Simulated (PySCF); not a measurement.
All values below come from PySCF with PBE0-D3(BJ)/def2-TZVP // PBE0-D3(BJ)/def2-SVP. All species are isolated molecules in the gas phase. Delta-SCF ions had no search for a lower state. 

Reference species (SMILES): `c12c(cco1)cccc2` (neutral, multiplicity 1).

| Quantity | Result |
|---|---|
| vertical ionisation energy (Delta-SCF) | 8.25 eV |
| hole reorganisation energy (four-point) | 0.346 eV |

Changed species: `c12ccccc1C=CC2=C` (E = C(=C); the reference has E = O).

**Question.** Predict the effect on the vertical ionisation energy (Delta-SCF) and hole reorganisation energy (four-point).

**Answer.** the vertical ionisation energy (Delta-SCF) falls by 0.31 eV, to 7.94 eV; the hole reorganisation energy (four-point) decreases by 0.013 eV, to 0.333 eV.
